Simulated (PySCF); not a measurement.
Order these species by their calculated properties.

All species are isolated and taken at one optimised geometry, non-relativistic unless stated. Electronic properties by PySCF.

The conformers computed, where there is a choice (atom-mapped SMILES and torsion angles):
- `[CH:1]#[C:2][P:3]([CH3:4])[C:5]([CH3:6])=[O:7]`: C2–P3–C5–C6 53°
- `[OH:1][SiH2:2][PH3+:3]`: H–O1–Si2–P3 180°
- `[CH3:1][CH2:2][NH:3][SiH2:4][F:5]`: C1–C2–N3–Si4 86°, C2–N3–Si4–F5 49°
- `[CH3:1][C:2]([CH3:3])([CH3:4])[O:5][SiH3:6]`: C1–C2–O5–Si6 -61°
- `[NH2:1][SiH2:2][CH2:3][CH2:4][F:5]`: N1–Si2–C3–C4 -175°, Si2–C3–C4–F5 -60°, H–N1–Si2–C3 -48°, H–N1–Si2–C3 175°
- `[F:1][C:2]([F:3])([F:4])[CH2:5][SiH2:6][PH:7][SiH3:8]`: F1–C2–C5–Si6 59°, C2–C5–Si6–P7 -176°, C5–Si6–P7–Si8 -83°
- `[CH:1]#[C:2][C:3]#[C:4][CH2:5][Si@@H:6]1[CH2:7][C@H:8]1[F:9]`: C4–C5–Si6–C7 26°
- `[O:1]=[CH:2][C@@H:3]1[CH:4]=[CH:5][O:6][C:7]1=[O:8]`: O1–C2–C3–C4 -5°
- `[CH2:1]=[CH:2][C:3]1=[C:4]([O:5][CH3:6])[PH:7]1`: C1–C2–C3–C4 180°, C3–C4–O5–C6 176°
- `[CH3:1][C@:2]([Cl:3])([CH2:4][F:5])[CH2:6][Cl:7]`: C1–C2–C4–F5 -59°, C1–C2–C6–Cl7 -176°

Question: Rank by lowest triplet excitation (Tamm–Dancoff), highest first (TDA PBE0/def2-SVPD at GFN2-xTB geometries).
A. `C#CC=C1C=C1`
B. `CCN[SiH2]F`
C. `CC(C)(C)O[SiH3]`
D. `FC(F)(F)C[SiH2]P[SiH3]`
E. `C#CP(C)C(C)=O`
F. `O[SiH2][PH3+]`
G. `N[SiH2]CCF`

Answer: C (6.70 eV), F (6.50 eV), G (5.94 eV), B (5.75 eV), D (5.35 eV), E (3.27 eV), A (3.05 eV).

Q: By how much do the two ends of that ranking differ?

A: By 3.65 eV, between `CC(C)(C)O[SiH3]` and `C#CC=C1C=C1`.

Question: Rank by HOMO energy, highest first (PBE0/def2-SVPD at GFN2-xTB geometries).
A. `O[SiH2][PH3+]`
B. `O=C[C@@H]1C=COC1=O`
C. `C#CC#CC[Si@@H]1C[C@H]1F`
D. `CCN[SiH2]F`
E. `C#CC=C1C=C1`

Answer: E (-5.90 eV), C (-7.00 eV), D (-7.10 eV), B (-7.71 eV), A (-14.24 eV).

Q: By how much do the two ends of that ranking differ?

A: By 8.34 eV, between `C#CC=C1C=C1` and `O[SiH2][PH3+]`.

Question: Rank by smallest rotational constant, lowest first (GFN2-xTB).
A. `C[C@](Cl)(CF)CCl`
B. `C=CC1=C(OC)P1`
C. `O=C[C@@H]1C=COC1=O`
D. `FC(F)(F)C[SiH2]P[SiH3]`
E. `O[SiH2][PH3+]`

Answer: D (0.449 GHz), B (1.026 GHz), A (1.087 GHz), C (1.455 GHz), E (3.115 GHz).

Question: Rank by dipole moment, highest first (PBE0/def2-SVPD at GFN2-xTB geometries).
A. `C#CC#CC[Si@@H]1C[C@H]1F`
B. `CC(C)(C)O[SiH3]`
C. `C#CC=C1C=C1`
D. `CCN[SiH2]F`
E. `N[SiH2]CCF`

Answer: C (3.27 D), D (2.42 D), A (2.16 D), E (1.89 D), B (1.30 D).

Q: Give the two extremes of that set in atomic units.

A: `CC(C)(C)O[SiH3]`: 0.51 au; `C#CC=C1C=C1`: 1.28 au.

Question: Rank by lowest singlet excitation, lowest first (TDDFT PBE0/def2-SVPD at GFN2-xTB geometries).
A. `N[SiH2]CCF`
B. `C#CP(C)C(C)=O`
C. `C[NH+](C)C`
D. `C[C@](Cl)(CF)CCl`

Answer: B (3.90 eV), A (6.30 eV), D (7.02 eV), C (10.35 eV).

Q: By how much do the two ends of that ranking differ?

A: By 6.45 eV, between `C[NH+](C)C` and `C#CP(C)C(C)=O`.

Question: Rank by electronic spatial extent ⟨r²⟩ about the centre of nuclear charge, highest first (PBE0/def2-SVPD at GFN2-xTB geometries).
A. `C(Cl)[C@](CF)(Cl)C`
B. `O=C[C@@H]1C=COC1=O`
C. `C#CC#CC[Si@@H]1C[C@H]1F`
D. `N[SiH2]CCF`
E. `CC(C)(C)O[SiH3]`
F. `F[SiH2]NCC`

Answer: C (1906 bohr²), A (1127 bohr²), E (855 bohr²), B (807 bohr²), D (720 bohr²), F (666 bohr²).

Q: By how much do the two ends of that ranking differ?

A: By 1240 bohr², between `C#CC#CC[Si@@H]1C[C@H]1F` and `CCN[SiH2]F`.

Run times: 12 timed runs behind this (inputs of 9 to 18 atoms) took 12 s to 1.7 min of wall time each (median 37 s), on one thread of various AMD EPYC, Arm Neoverse and Intel Xeon processors (where recorded). Some hosts were shared, so the times are rough.
